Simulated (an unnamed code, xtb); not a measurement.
PBE against PBE0 for C2H6F2Si (SMILES C[SiH2]C(F)F), multiplicity 1. Each level is taken at its own relaxed geometries (xtb for GFN2-xTB; the unnamed code for the rest; where no basis is named, def2-TZVP; DFT functionals carry a dispersion term only where D3 is named).

The structure compared is the lowest at PBE0 among those that both levels reach and that pass the checks made (modes over 15 cm⁻¹, clear bonding, no singlet with degenerate open orbitals and, where defined, T1 under 0.022 for singlets or 0.03 for open shells and <S²> within 0.1 of the pure value). Its geometry at PBE:

```xyz
11

C      1.5519     0.0999    -0.3225
Si     0.0591    -0.4381     0.6738
C     -1.5497     0.2189    -0.1726
F     -1.5036     1.6052    -0.2641
F     -1.6369    -0.2723    -1.4701
H      2.4807    -0.2618     0.1405
H      1.5994     1.1961    -0.3820
H      1.4967    -0.2996    -1.3446
H     -0.0707    -1.9269     0.7464
H      0.0720     0.1162     2.0636
H     -2.4986    -0.0377     0.3318
```
Charge 0, spin multiplicity 1.

| quantity | GFN2-xTB | PBE | PBE0 |
|---|---|---|---|
| C[SiH2]C(F)F (C1) above C[SiH2]C(F)F (Cs) [another conformation, C–Si–C–F torsions 58/176° against 59°] (kcal/mol) | 0.0 | 0.4 | ? |
| mean C–H bond (Å) | 1.090 | 1.100 | ? |
| mean C–Si bond (Å) | 1.916 | 1.903 | ? |
| mean F–C bond (Å) | 1.365 | 1.390 | ? |
| mean Si–H bond (Å) | 1.464 | 1.496 | ? |
| highest mode (cm⁻¹) | 3041 | 3068 | ? |
| harmonic zero-point energy (kcal/mol) | 46.11 | 46.06 | ? |

Problem. Estimate the withheld PBE0 values from the levels shown.

Solution. 
- C[SiH2]C(F)F (C1) above C[SiH2]C(F)F (Cs) [another conformation, C–Si–C–F torsions 58/176° against 59°] (kcal/mol), PBE0: 0.4
- mean C–H bond (Å), PBE0: 1.093
- mean C–Si bond (Å), PBE0: 1.892
- mean F–C bond (Å), PBE0: 1.369
- mean Si–H bond (Å), PBE0: 1.487
- highest mode (cm⁻¹), PBE0: 3148
- harmonic zero-point energy (kcal/mol), PBE0: 47.69

PBE − PBE0: C[SiH2]C(F)F (C1) above C[SiH2]C(F)F (Cs) [another conformation, C–Si–C–F torsions 58/176° against 59°] (kcal/mol) 0.0; mean C–H bond (Å) +0.007; mean C–Si bond (Å) +0.011; mean F–C bond (Å) +0.021; mean Si–H bond (Å) +0.009; highest mode (cm⁻¹) -80; harmonic zero-point energy (kcal/mol) -1.62.

Energy differences are electronic, without zero-point terms. The ab initio and DFT runs are restricted. Only some starts were tried; other isomers or loose complexes may lie lower. Modes are matched by rank, not by symmetry. 

PBE0 is itself an approximate functional, so these are differences between two approximations. Differences are taken before rounding.
Bonds are judged by distance (1.2 times the sum of covalent radii, 1.32 for bridging hydrogen, 1.5 where pieces are held stiffly; atoms across a flat four-ring of two O, N, S or halogen bridges, and doubly bridged s-block atoms, are not joined).
